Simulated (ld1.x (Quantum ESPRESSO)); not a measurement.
**PBE PAW dataset for Ag, scalar-relativistic all-electron reference.**

Input for ld1.x (Quantum ESPRESSO) 7.5:

```
&input
   title='Ag', zed=47., rel=1, dft='PBE', iswitch=3,
   config='[Kr] 4d9 5s2 5p0',
   nld=3, rlderiv=2.30, eminld=-7.0, emaxld=5.0, deld=0.02
 /
 &inputp
   pseudotype=3, lpaw=.true., tm=.true., lloc=-2, rcloc=1.65,
   nlcc=.true., new_core_ps=.true.,
   which_augfun='BESSEL', rmatch_augfun=1.10,
   file_pseudopw='Ag.UPF', file_wfcaegen='ae.wfc', file_wfcncgen='nc.wfc', file_beta='beta', file_chi='chi', file_wfcusgen='us.wfc'
 /
6
5S  1  0   2.00   0.00  1.90  2.10  0.0
5S  1  0   0.00   1.20  1.90  2.10  0.0
4P  2  1   6.00   0.00  1.35  1.45  0.0
5P  3  1   0.00   0.00  1.35  1.45  0.0
4D  3  2   9.00   0.00  1.15  1.60  0.0
4D  3  2   0.00  -0.40  1.15  1.60  0.0
 &test
   configts(1)='4p6 4d9 5s2 5p0'
 /
```

Command:

```bash
ld1.x < Ag.in > Ag.out
```

The program printed (shortened: banner, matrices, multipoles, cross overlaps and the repeated all-electron block are left out):

```
Program LD1 v.7.5
     --------------------------- All-electron run ----------------------------

     Ag
     scalar relativistic calculation

     atomic number is 47.00
     dft =PBE   lsd =0 sic =0 latt =0  beta=0.20 tr2=1.0E-14
     Exchange-correlation= PBE
                           (   1   4   3   4   0   0   0)
     mesh =1237 r(mesh) =  99.46963 a.u. xmin = -7.00 dx = 0.01250
     1 Ry =  13.60569312 eV, c = 137.03599908

     n l     nl                  e(Ry)          e(Ha)          e(eV)
     1 0     1S 1( 2.00)     -1862.0698      -931.0349    -25334.7508
     2 0     2S 1( 2.00)      -274.4487      -137.2244     -3734.0653
     2 1     2P 1( 6.00)      -246.2011      -123.1005     -3349.7364
     3 0     3S 1( 2.00)       -50.5804       -25.2902      -688.1813
     3 1     3P 1( 6.00)       -41.3031       -20.6516      -561.9577
     4 0     4S 1( 2.00)        -7.2909        -3.6454       -99.1973
     4 1     4P 1( 6.00)        -4.5974        -2.2987       -62.5511
     3 2     3D 1(10.00)       -26.6773       -13.3386      -362.9627
     4 2     4D 1( 9.00)        -0.7872        -0.3936       -10.7101
     5 0     5S 1( 2.00)        -0.4081        -0.2040        -5.5518
     5 1     5P 1( 0.00)        -0.0903        -0.0452        -1.2291

     final scf error:  3.4E-15 reached in  31 iterations

     Etot =  -10631.775891 Ry,   -5315.887945 Ha, -144652.680124 eV

     Ekin =   11045.486217 Ry,    5522.743108 Ha,  150281.495860 eV
     Encl =  -25685.884530 Ry,  -12842.942265 Ha, -349474.262505 eV
     Eh   =    4306.333182 Ry,    2153.166591 Ha,   58590.647766 eV
     Exc  =    -297.710760 Ry,    -148.855380 Ha,   -4050.561245 eV

     normalization and overlap integrals

     s(1S/1S) =  1.000000  <r> =   0.0311  <r2> =    0.0013  r(max) =   0.0202
     s(2S/2S) =  1.000000  <r> =   0.1349  <r2> =    0.0215  r(max) =   0.1136
     s(2P/2P) =  1.000000  <r> =   0.1177  <r2> =    0.0169  r(max) =   0.0907
     s(3S/3S) =  1.000000  <r> =   0.3685  <r2> =    0.1553  r(max) =   0.3328
     s(3P/3P) =  1.000000  <r> =   0.3676  <r2> =    0.1569  r(max) =   0.3246
     s(4S/4S) =  1.000000  <r> =   0.9094  <r2> =    0.9369  r(max) =   0.8186
     s(4P/4P) =  1.000000  <r> =   0.9954  <r2> =    1.1355  r(max) =   0.8714
     s(3D/3D) =  1.000000  <r> =   0.3458  <r2> =    0.1424  r(max) =   0.2725
     s(4D/4D) =  1.000000  <r> =   1.3537  <r2> =    2.2426  r(max) =   1.0252
     s(5S/5S) =  1.000000  <r> =   2.9644  <r2> =   10.1836  r(max) =   2.3985
     s(5P/5P) =  1.000000  <r> =   4.5838  <r2> =   25.3107  r(max) =   3.4037

     ------------------------ End of All-electron run ------------------------

     --------------------- Generating PAW atomic setup --------------------

      Generating local potential from pseudized AE potential:
      Matching radius rcloc =   1.6500
      Enforcing V''(0)=0 (lloc=-2)

      Local pseudo, rcloc= 1.648 Estimated cut-off energy=    11.99 Ry

      Computing core charge for nlcc:

       r > 0.61 : true rho core
      Core charge pseudized with two Bessel functions
      Integrated core pseudo-charge :  16.54
      Wfc-us  5S rcutus= 2.117  Estimated cut-off energy=     9.46 Ry
      Wfc-us  5S rcutus= 2.117  Estimated cut-off energy=    11.72 Ry
      Wfc-us  4P rcutus= 1.455  Estimated cut-off energy=    39.75 Ry
      Wfc-us  5P rcutus= 1.455  Estimated cut-off energy=    70.97 Ry
      Wfc-us  4D rcutus= 1.608  Estimated cut-off energy=    44.96 Ry
      Wfc-us  4D rcutus= 1.608  Estimated cut-off energy=    46.78 Ry

     Required augmentation: BESSEL   radius:    1.100000
     Suggested rho cutoff for augmentation:  81.31 Ry

     Estimated PAW energy = -490.201356 Ryd

     ------------------- End of pseudopotential generation -------------------

     Computing logarithmic derivative in   2.29589
     Computing logarithmic derivative in   2.29589
     Computing the partial wave expansion
     R is outside the sphere for l=    0 j= 0.00
     R is outside the sphere for l=    0 j= 0.00
     R is outside the sphere for l=    1 j= 0.00
     R is outside the sphere for l=    1 j= 0.00
     R is outside the sphere for l=    2 j= 0.00
     R is outside the sphere for l=    2 j= 0.00

     ---------------------- Testing the pseudopotential ----------------------

     Ag
     scalar relativistic calculation

     atomic number is 47.00   valence charge is 17.00
     dft = SLA  PW   PBX  PBC   lsd =0 sic =0 latt =0  beta=0.20 tr2=1.0E-14
     mesh =1237 r(mesh) =  99.46963 xmin = -7.00 dx = 0.01250

     n l     nl             e AE (Ry)        e PS (Ry)    De AE-PS (Ry)
     2 1     4P   1( 6.00)       -4.59742       -4.59743        0.00001
     3 2     4D   1( 9.00)       -0.78718       -0.78718        0.00001
     1 0     5S   1( 2.00)       -0.40805       -0.40805        0.00000
     3 1     5P   1( 0.00)       -0.09034       -0.09033       -0.00000

     eps = 5.2E-15  iter =  4

     Etot =  -10631.775891 Ry,   -5315.887945 Ha, -144652.680124 eV
     Etotps =  -490.201372 Ry,    -245.100686 Ha,   -6669.529439 eV

     Ekin =     324.082083 Ry,     162.041041 Ha,    4409.361364 eV
     Encl =    -711.078048 Ry,    -355.539024 Ha,   -9674.709702 eV
     Ehrt =     194.505346 Ry,      97.252673 Ha,    2646.380051 eV
     Ecxc =    -297.710754 Ry,    -148.855377 Ha,   -4050.561152 eV
     (Ecc =     -67.008893 Ry,     -33.504447 Ha,    -911.702438 eV)

     ---------------------- End of pseudopotential test ----------------------
```

Generation and configuration tests took about 3.7 s on one core of a shared server CPU.

Transferability test of the new file with ld1.x, input:

```
&input
   title='Ag', zed=47., rel=1, dft='PBE', iswitch=2,
   config='[Kr] 4d9 5s2 5p0'
 /
 &test
   file_pseudo='Ag.UPF', nconf=8,
   configts(1)='4p6 4d9 5s2 5p0',
   configts(2)='4p6 4d10 5s1 5p0',
   configts(3)='4p6 4d10 5s0 5p0',
   configts(4)='4p6 4d9 5s0 5p0',
   configts(5)='4p6 4d7 5s0 5p0',
   configts(6)='4p6 4d9 5s1 5p0',
   configts(7)='4p6 4d9 5s1 5p1',
   configts(8)='4p6 4d10 5s0.5 5p0'
 /
```

```bash
ld1.x < Ag.test.in > Ag.test.out
```

Pseudopotential blocks of its output, shortened (energy terms left out; the distinct warnings before each block abridged to one line each):

```
     ---------------------- Testing the pseudopotential ----------------------

     n l     nl             e AE (Ry)        e PS (Ry)    De AE-PS (Ry)
     2 1     4P   1( 6.00)       -4.59742       -4.59743        0.00001
     3 2     4D   1( 9.00)       -0.78718       -0.78718        0.00001
     1 0     5S   1( 2.00)       -0.40805       -0.40805        0.00000
     3 1     5P   1( 0.00)       -0.09034       -0.09033       -0.00000

     eps = 5.2E-15  iter =  4

     Etot =  -10631.775891 Ry,   -5315.887945 Ha, -144652.680124 eV
     Etotps =  -490.201372 Ry,    -245.100686 Ha,   -6669.529439 eV

     ---------------------- End of pseudopotential test ----------------------

          Warning: n=2, l=1 expected 0 nodes, found 1
     ---------------------- Testing the pseudopotential ----------------------

     n l     nl             e AE (Ry)        e PS (Ry)    De AE-PS (Ry)
     2 1     4P   1( 6.00)       -4.30458       -4.30316       -0.00142
     3 2     4D   1(10.00)       -0.54707       -0.54661       -0.00046
     1 0     5S   1( 1.00)       -0.32373       -0.32401        0.00027
     3 1     5P   1( 0.00)       -0.05415       -0.05421        0.00007

     eps = 8.5E-15  iter = 26

     Etot =  -10632.075544 Ry,   -5316.037772 Ha, -144656.757108 eV
     Etotps =  -490.500507 Ry,    -245.250254 Ha,   -6673.599376 eV
     dEtot_ae =      -0.299653 Ry
     dEtot_ps =      -0.299135 Ry,   Delta E=      -0.000518 Ry

     ---------------------- End of pseudopotential test ----------------------

          ---------------------- Testing the pseudopotential ----------------------

     n l     nl             e AE (Ry)        e PS (Ry)    De AE-PS (Ry)
     2 1     4P   1( 6.00)       -4.91145       -4.90927       -0.00218
     3 2     4D   1(10.00)       -1.14941       -1.14859       -0.00082
     1 0     5S   1( 0.00)       -0.82952       -0.82987        0.00035
     3 1     5P   1( 0.00)       -0.46274       -0.46295        0.00021

     eps = 4.9E-15  iter = 16

     Etot =  -10631.505396 Ry,   -5315.752698 Ha, -144648.999851 eV
     Etotps =  -489.929902 Ry,    -244.964951 Ha,   -6665.835895 eV
     dEtot_ae =       0.270495 Ry
     dEtot_ps =       0.271470 Ry,   Delta E=      -0.000975 Ry

     ---------------------- End of pseudopotential test ----------------------

          ---------------------- Testing the pseudopotential ----------------------

     n l     nl             e AE (Ry)        e PS (Ry)    De AE-PS (Ry)
     2 1     4P   1( 6.00)       -5.95168       -5.95098       -0.00069
     3 2     4D   1( 9.00)       -2.12347       -2.12315       -0.00032
     1 0     5S   1( 0.00)       -1.52825       -1.52824       -0.00000
     3 1     5P   1( 0.00)       -1.05448       -1.05452        0.00003

     eps = 6.6E-15  iter = 12

     Etot =  -10629.880051 Ry,   -5314.940025 Ha, -144626.885902 eV
     Etotps =  -488.305169 Ry,    -244.152585 Ha,   -6643.730286 eV
     dEtot_ae =       1.895840 Ry
     dEtot_ps =       1.896203 Ry,   Delta E=      -0.000362 Ry

     ---------------------- End of pseudopotential test ----------------------

          Warning: n=1, l=0 expected 0 nodes, found 1
     ---------------------- Testing the pseudopotential ----------------------

     n l     nl             e AE (Ry)        e PS (Ry)    De AE-PS (Ry)
     2 1     4P   1( 6.00)       -8.38385       -8.39608        0.01223  !
     3 2     4D   1( 7.00)       -4.40306       -4.41137        0.00831  !
     1 0     5S   1( 0.00)       -3.16250       -3.16250        0.00000
     3 1     5P   1( 0.00)       -2.50954       -2.51073        0.00118

     eps = 1.3E-15  iter = 21

     Etot =  -10623.418864 Ry,   -5311.709432 Ha, -144538.976976 eV
     Etotps =  -481.837449 Ry,    -240.918724 Ha,   -6555.732465 eV
     dEtot_ae =       8.357027 Ry
     dEtot_ps =       8.363923 Ry,   Delta E=      -0.006896 Ry

     ---------------------- End of pseudopotential test ----------------------

          ---------------------- Testing the pseudopotential ----------------------

     n l     nl             e AE (Ry)        e PS (Ry)    De AE-PS (Ry)
     2 1     4P   1( 6.00)       -5.23074       -5.23034       -0.00041
     3 2     4D   1( 9.00)       -1.41433       -1.41414       -0.00019
     1 0     5S   1( 1.00)       -0.93802       -0.93802       -0.00000
     3 1     5P   1( 0.00)       -0.53653       -0.53654        0.00001

     eps = 3.8E-16  iter = 11

     Etot =  -10631.108892 Ry,   -5315.554446 Ha, -144643.605148 eV
     Etotps =  -489.534236 Ry,    -244.767118 Ha,   -6660.452589 eV
     dEtot_ae =       0.666998 Ry
     dEtot_ps =       0.667136 Ry,   Delta E=      -0.000138 Ry

     ---------------------- End of pseudopotential test ----------------------

          ---------------------- Testing the pseudopotential ----------------------

     n l     nl             e AE (Ry)        e PS (Ry)    De AE-PS (Ry)
     2 1     4P   1( 6.00)       -4.73559       -4.73539       -0.00021
     3 2     4D   1( 9.00)       -0.92072       -0.92062       -0.00010
     1 0     5S   1( 1.00)       -0.49606       -0.49605       -0.00001
     3 1     5P   1( 1.00)       -0.15316       -0.15316        0.00000

     eps = 7.6E-15  iter = 13

     Etot =  -10631.445495 Ry,   -5315.722747 Ha, -144648.184856 eV
     Etotps =  -489.870914 Ry,    -244.935457 Ha,   -6665.033319 eV
     dEtot_ae =       0.330396 Ry
     dEtot_ps =       0.330459 Ry,   Delta E=      -0.000063 Ry

     ---------------------- End of pseudopotential test ----------------------

          ---------------------- Testing the pseudopotential ----------------------

     n l     nl             e AE (Ry)        e PS (Ry)    De AE-PS (Ry)
     2 1     4P   1( 6.00)       -4.59451       -4.59275       -0.00175
     3 2     4D   1(10.00)       -0.83550       -0.83490       -0.00061
     1 0     5S   1( 0.50)       -0.56705       -0.56737        0.00032
     3 1     5P   1( 0.00)       -0.24582       -0.24596        0.00014

     eps = 2.4E-15  iter = 12

     Etot =  -10631.853820 Ry,   -5315.926910 Ha, -144653.740400 eV
     Etotps =  -490.278574 Ry,    -245.139287 Ha,   -6670.579820 eV
     dEtot_ae =      -0.077929 Ry
     dEtot_ps =      -0.077202 Ry,   Delta E=      -0.000727 Ry

     ---------------------- End of pseudopotential test ----------------------
```
